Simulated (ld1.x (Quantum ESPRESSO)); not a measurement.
## Transferability test, TM potential for H (Z = 1)

```json
{"Element": "H", "Generator": "ld1.x (Quantum ESPRESSO) 7.5", "Type": "norm-conserving Troullier–Martins (Kleinman–Bylander form)", "Functional": "LDA (PZ)", "Relativity": "non-relativistic", "Frozen core": "none", "Valence charge": "1", "Reference configuration": "1s1", "Partial waves": "1s (bound): rc 1.45 bohr", "Local potential": "all-electron potential smoothed inside 1.10 bohr (lloc = -1)", "Core correction": "none"}
```

Energies are relative to the spin-unpolarised reference configuration 1s1; without spin polarisation the order of configurations can differ from experiment. Spin-polarised rows fill each open shell by Hund’s rule, majority spin first.

```tsv
valence configuration	charge	ΔE all-electron (eV)	error AE − PS (meV)
1s0.5	+0.5	4.645	+3.1
1s1 (spin-polarised)	0	-0.897	-7.9
1s0.5 (spin-polarised)	+0.5	4.258	-2.0
```

Levels in the configuration 1s0.5 (spin-polarised):

| level | all-electron (eV) | pseudo (eV) |
| --- | --- | --- |
| 1s up | -13.350 | -13.325 |

The calculation behind this took 0.23 s (wall time) on one thread (processor not recorded).
